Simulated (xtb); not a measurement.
xtb input (GFN1-xTB):

```bash
xtb mol.xyz --gfn 1 --sp --chrg 0 --uhf 1
```
mol.xyz:
```
15

C      0.12026251    -1.86660365    -0.24068930
C     -0.24383394    -0.44652703    -0.03073980
O      0.86067522     0.30643938     0.49835078
C      1.01532803     0.20386912     1.89865822
O     -0.58768795     0.10541032    -1.25763867
C     -1.09991473     1.42722792    -1.17890027
H      0.08394055    -2.56965841     0.57797369
H      0.57510914    -2.15559629    -1.17670378
H     -1.07790458    -0.34562818     0.68686364
H      1.30728189    -0.80540919     2.20920667
H      0.09188384     0.47899737     2.42451049
H      1.80468802     0.89788059     2.18243684
H     -1.96986888     1.46822299    -0.51201636
H     -1.40818667     1.70196452    -2.18553020
H     -0.34189259     2.12663083    -0.82241116
```

Output:

```
-----------------------------------------------------------
     |                   =====================                   |
     |                           x T B                           |
     |                   =====================                   |
     |                         S. Grimme                         |
     |          Mulliken Center for Theoretical Chemistry        |
     |                    University of Bonn                     |
      -----------------------------------------------------------

   xtb is free software: you can redistribute it and/or modify it under
   the terms of the GNU Lesser General Public License as published by
   the Free Software Foundation, either version 3 of the License, or
   (at your option) any later version.

   xtb is distributed in the hope that it will be useful,
   but WITHOUT ANY WARRANTY; without even the implied warranty of
   MERCHANTABILITY or FITNESS FOR A PARTICULAR PURPOSE.  See the
   GNU Lesser General Public License for more details.

   Cite this work as:
   * C. Bannwarth, E. Caldeweyher, S. Ehlert, A. Hansen, P. Pracht,
     J. Seibert, S. Spicher, S. Grimme, WIREs Comput. Mol. Sci., 2020, 11,
     e01493. DOI: 10.1002/wcms.1493

   for GFN2-xTB:
   * C. Bannwarth, S. Ehlert and S. Grimme., J. Chem. Theory Comput., 2019,
     15, 1652-1671. DOI: 10.1021/acs.jctc.8b01176
   for GFN1-xTB:
   * S. Grimme, C. Bannwarth, P. Shushkov, J. Chem. Theory Comput., 2017,
     13, 1989-2009. DOI: 10.1021/acs.jctc.7b00118
   for GFN0-xTB:
   * P. Pracht, E. Caldeweyher, S. Ehlert, S. Grimme, ChemRxiv, 2019, preprint.
     DOI: 10.26434/chemrxiv.8326202.v1
   for GFN-FF:
   * S. Spicher and S. Grimme, Angew. Chem. Int. Ed., 2020, 59, 15665-15673.
     DOI: 10.1002/anie.202004239

   for ALPB and GBSA implicit solvation:
   * S. Ehlert, M. Stahn, S. Spicher, S. Grimme, J. Chem. Theory Comput.,
     2021, 17, 4250-4261. DOI: 10.1021/acs.jctc.1c00471

   for ddCOSMO and CPCM-X implicit solvation:
   * M. Stahn, S. Ehlert, S. Grimme, J. Phys. Chem. A,
     2023, XX, XXXX-XXXX. DOI: 10.1021/acs.jpca.3c04382

   for DFT-D4:
   * E. Caldeweyher, C. Bannwarth and S. Grimme, J. Chem. Phys., 2017,
     147, 034112. DOI: 10.1063/1.4993215
   * E. Caldeweyher, S. Ehlert, A. Hansen, H. Neugebauer, S. Spicher,
     C. Bannwarth and S. Grimme, J. Chem. Phys., 2019, 150, 154122.
     DOI: 10.1063/1.5090222
   * E. Caldeweyher, J.-M. Mewes, S. Ehlert and S. Grimme, Phys. Chem. Chem. Phys.
     2020, 22, 8499-8512. DOI: 10.1039/D0CP00502A

   for sTDA-xTB:
   * S. Grimme and C. Bannwarth, J. Chem. Phys., 2016, 145, 054103.
     DOI: 10.1063/1.4959605

   in the mass-spec context:
   * V. Asgeirsson, C. Bauer and S. Grimme, Chem. Sci., 2017, 8, 4879.
[...]
         :: HOMO-LUMO gap              6.139671793301 eV    ::
         ::.................................................::
         :: SCC energy               -22.809816973488 Eh    ::
         :: -> electrostatic           0.080393695268 Eh    ::
         :: repulsion energy           0.196522069079 Eh    ::
         :: dispersion energy         -0.004686854230 Eh    ::
         :: halogen bond corr.         0.000000000000 Eh    ::
         :: add. restraining           0.000000000000 Eh    ::
         :: total charge               0.000000000000 e     ::
         :::::::::::::::::::::::::::::::::::::::::::::::::::::

           -------------------------------------------------
          |                Property Printout                |
           -------------------------------------------------

    * Orbital Energies and Occupations

         #    Occupation            Energy/Eh            Energy/eV
      -------------------------------------------------------------
         1        2.0000           -0.7921115             -21.5544
       ...           ...                  ...                  ...
         7        2.0000           -0.6094038             -16.5827
         8        2.0000           -0.6018375             -16.3768
         9        2.0000           -0.5816650             -15.8279
        10        2.0000           -0.5680043             -15.4562
        11        2.0000           -0.5534435             -15.0600
        12        2.0000           -0.5463779             -14.8677
        13        2.0000           -0.5218149             -14.1993
        14        2.0000           -0.5085700             -13.8389
        15        2.0000           -0.4977926             -13.5456
        16        2.0000           -0.4864420             -13.2368
        17        2.0000           -0.4542520             -12.3608
        18        2.0000           -0.4457611             -12.1298
        19        1.0000           -0.3658108              -9.9542 (HOMO)
        20                         -0.1401820              -3.8145 (LUMO)
        21                         -0.1302028              -3.5430
        22                         -0.1100644              -2.9950
        23                         -0.1071452              -2.9156
        24                         -0.0761939              -2.0733
        25                         -0.0698803              -1.9015
        26                         -0.0602068              -1.6383
        27                         -0.0585568              -1.5934
        28                         -0.0469187              -1.2767
        29                          0.0532493               1.4490
        30                          0.0731669               1.9910
       ...                                ...                  ...
        42                          0.4326849              11.7740
      -------------------------------------------------------------
                  HL-Gap            0.2256288 Eh            6.1397 eV
             Fermi-level           -0.3293911 Eh           -8.9632 eV

  Mulliken/CM5 charges         n(s)   n(p)   n(d)
     1C    -0.09316 -0.19121   1.081  3.012  0.000
     2C     0.43213  0.42037   0.972  2.596  0.000
     3O    -0.46691 -0.56265   1.695  4.772  0.000
     4C     0.17037  0.04873   0.968  2.861  0.000
     5O    -0.45579 -0.55164   1.679  4.777  0.000
     6C     0.17415  0.05265   0.970  2.856  0.000
     7H     0.03380  0.08752   0.966  0.000  0.000
     8H     0.05997  0.11640   0.940  0.000  0.000
     9H     0.00985  0.08442   0.990  0.000  0.000
    10H     0.01404  0.07279   0.986  0.000  0.000
    11H     0.01103  0.06967   0.989  0.000  0.000
    12H     0.03858  0.09896   0.961  0.000  0.000
    13H     0.00965  0.06887   0.990  0.000  0.000
    14H     0.03264  0.09317   0.967  0.000  0.000
    15H     0.02964  0.09198   0.970  0.000  0.000

Wiberg/Mayer (AO) data.
largest (>0.10) Wiberg bond orders for each atom

 ---------------------------------------------------------------------------
     #   Z sym  total        # sym  WBO       # sym  WBO       # sym  WBO
 ---------------------------------------------------------------------------
     1   6 C    3.124 --     2 C    1.036     7 H    0.988     8 H    0.983
     2   6 C    3.871 --     1 C    1.036     5 O    0.966     9 H    0.945
                             3 O    0.888
     3   8 O    2.017 --     4 C    0.959     2 C    0.888
     4   6 C    3.922 --    10 H    0.982    12 H    0.980    11 H    0.979
                             3 O    0.959
     5   8 O    2.026 --     2 C    0.966     6 C    0.939
     6   6 C    3.914 --    14 H    0.985    15 H    0.982    13 H    0.981
                             5 O    0.939
     7   1 H    1.004 --     1 C    0.988
     8   1 H    1.003 --     1 C    0.983
     9   1 H    1.015 --     2 C    0.945
    10   1 H    1.015 --     4 C    0.982
    11   1 H    1.011 --     4 C    0.979
    12   1 H    1.016 --     4 C    0.980
    13   1 H    1.010 --     6 C    0.981
    14   1 H    1.017 --     6 C    0.985
    15   1 H    1.018 --     6 C    0.982
 ---------------------------------------------------------------------------

Topologies differ in total number of bonds
Writing topology from bond orders to xtbtopo.mol

 dipole moment from electron density (au)
     X       Y       Z
  -0.5223   0.0421   1.1619  total (Debye):    3.240

           -------------------------------------------------
          | TOTAL ENERGY              -22.617981758638 Eh   |
          | GRADIENT NORM               0.017512727815 Eh/α |
          | HOMO-LUMO GAP               6.139671793301 eV   |
           -------------------------------------------------

------------------------------------------------------------------------
------------------------------------------------------------------------
 total:
 SCF:
Note: The following floating-point exceptions are signalling: IEEE_DENORMAL
normal termination of xtb
```
